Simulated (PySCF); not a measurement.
Here is a job for PySCF.
```python
from pyscf import gto, scf, dft

mol = gto.M(
    atom='''
Te   -0.005348    0.012234    0.483277
Cl    1.165969   -1.490760   -0.826448
Cl    1.904219    1.503369    0.120414
Cl   -1.146570    1.446389   -0.926392
Cl   -1.907258   -1.496418    0.154168
''',
    basis='def2-svp',
    ecp={'Te': 'def2-svp'},
    charge=0,
    spin=0,
    verbose=4,
    symmetry=True,
)

mf = dft.RKS(mol)
mf.xc = 'camb3lyp'
mf = mf.density_fit(auxbasis='def2-universal-jkfit')
mf.kernel()
mf.analyze()
```

Q: What HOMO-LUMO gap does PySCF with DF-CAMB3LYP/def2-SVP give?

A: 7.19 eV

Q: Give the nuclear repulsion energy at the level DF-CAMB3LYP/def2-SVP.

A: 625.0679 Eh

Q: Estimate the dipole moment that DF-CAMB3LYP/def2-SVP returns for this input.

A: 1.90 D

Q: What is the computed number of basis functions (DF-CAMB3LYP/def2-SVP)?

A: 98
